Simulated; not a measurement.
Program: an electronic-structure code.

Input file:

```yaml
crystal:
  periodic: [false, false, false]
  atoms:
    - { symbol: C, position_ang: [0.450276, -1.960351, 0.776684] }
    - { symbol: Si, position_ang: [0.476324, -0.456599, -0.313704] }
    - { symbol: S, position_ang: [1.918399, -0.678875, -1.81966] }
    - { symbol: Cl, position_ang: [-1.51629, -0.480111, -1.264668] }
    - { symbol: C, position_ang: [0.214895, 1.196471, 0.458097] }
    - { symbol: Al, position_ang: [-1.613954, 1.596133, -0.055112] }
    - { symbol: H, position_ang: [-0.383105, -1.915401, 1.474694] }
    - { symbol: H, position_ang: [1.371266, -2.022632, 1.354507] }
    - { symbol: H, position_ang: [0.355925, -2.874011, 0.193385] }
    - { symbol: H, position_ang: [1.866264, 0.607514, -2.205842] }
    - { symbol: H, position_ang: [0.93495, 1.915545, 0.076481] }
    - { symbol: H, position_ang: [0.364427, 1.1272, 1.532478] }
    - { symbol: H, position_ang: [-1.792201, 2.593203, -1.140744] }
    - { symbol: H, position_ang: [-2.660077, 1.322713, 0.962306] }
basis:
  gaussian: { orbitals: STO-3G }
hamiltonian:
  xc: { name: BHLYP }
  dispersion: d4
md:
  timestep: 3.0
  n_steps: 25
  ensemble: nve
  temperature: 700.0
  initial_velocities: maxwell_boltzmann
  seed: 835132
  dt: 0.5
scf:
  lower_state_search: "off"
```

Command:

```bash
$ dft run input.yaml --threads 1 --pin off --max-ram 2048MiB --backend cpu --events-out ev --progress --plain --runs-dir out
```

What happens when this is run?

The program refused the input.

```
Error: YAML parse error: error: line 30 column 3: unknown field `dt`, expected one of timestep, n_steps, ensemble, temperature, temperature_schedule, friction, pressure, stress_2d, fix_cell, beads, quantum_up_to, nose_hoover, initial_velocities, initial_site_velocities, seed, constraints, density_extrapolation, masses
  --> <input>:30:3
   |
28 |   initial_velocities: maxwell_boltzmann
29 |   seed: 835132
30 |   dt: 0.5
   |   ^ unknown field `dt`, expected one of timestep, n_steps, ensemble, temperature, temperature_schedule, friction, pressure, stress_2d, fix_cell, beads, quantum_up_to, nose_hoover, initial_velocities, initial_site_velocities, seed, constraints, density_extrapolation, masses
31 | scf:
32 |   lower_state_search: "off"
```

The BHLYP-D4/STO-3G dynamics run behind this (14 atoms in its input) lasted 0.02 s of wall time on one thread of Arm Neoverse V2. The host was shared, and the program was a development build.
